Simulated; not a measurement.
Reactions of GeH₈Si₂ (`[SiH3][SiH2][GeH3]`).

Computed with an electronic-structure code on PBE0-D4/def2-TZVP structures; ΔE is electronic, products minus reactants. CCSD(T)/CBS is the MP2 limit (def2-TZVPP, def2-QZVPP) plus CCSD(T) − MP2 in def2-TZVPP, frozen cores. This one scheme is used for every species. DFT in def2-TZVPP. For Ge outer-core shells are correlated without core-valence functions, which leaves a few kJ/mol of doubt a bond. Scalar relativity is left out up to krypton. Each species was taken in one conformer, which may not be the lowest.

```json
{"reaction": "`[SiH3][SiH2][GeH3]` + `C=CN([SiH3])[SiH2]Cl` → `C=C[N]([GeH3])[SiH2]Cl` + `[SiH3][SiH2][SiH3]`", "ωB97M-V (kJ/mol)": "47", "r2SCAN-D4 (kJ/mol)": "42", "MP2/CBS(def2) (kJ/mol)": "44", "CCSD(T)/CBS(def2) (kJ/mol)": "41"}
{"reaction": "`[SiH3][SiH2][GeH3]` + `C#CC` → `CC#[C][GeH3]` + `[SiH3][SiH3]`", "ωB97M-V (kJ/mol)": "4", "r2SCAN-D4 (kJ/mol)": "8", "MP2/CBS(def2) (kJ/mol)": "1", "CCSD(T)/CBS(def2) (kJ/mol)": "5"}
{"reaction": "`[SiH3][SiH2][GeH3]` + `O[SiH](F)S` → `O[SiH](F)[S][GeH3]` + `[SiH3][SiH3]`", "ωB97M-V (kJ/mol)": "-30", "r2SCAN-D4 (kJ/mol)": "-24", "MP2/CBS(def2) (kJ/mol)": "-32", "CCSD(T)/CBS(def2) (kJ/mol)": "-27"}
{"reaction": "`[SiH3][SiH2][GeH3]` + `C#C[SiH](C)OC` → `CO[SiH](C)[SiH3]` + `C#C[SiH2][GeH3]`", "ωB97M-V (kJ/mol)": "28", "r2SCAN-D4 (kJ/mol)": "29", "MP2/CBS(def2) (kJ/mol)": "29", "CCSD(T)/CBS(def2) (kJ/mol)": "28"}
```

Largest T1 diagnostic: 0.013, for `[SiH3][SiH2][SiH3]`.

Wall-clock times of runs on species here (7 to 15 atoms): PBE0-D4/def2-TZVPP single point (12 runs), 0.75 to 9 s each on 2 to 4 threads, plus one NVIDIA H100 GPU for 4 of the runs; CCSD(T)/def2-QZVPP single point, 5.1 min on one NVIDIA H100 GPU, with 3 threads. They ran on various AMD EPYC, Arm Neoverse and Intel Xeon processors (where recorded). Some hosts and some GPUs were shared with other jobs. The program was a development build.
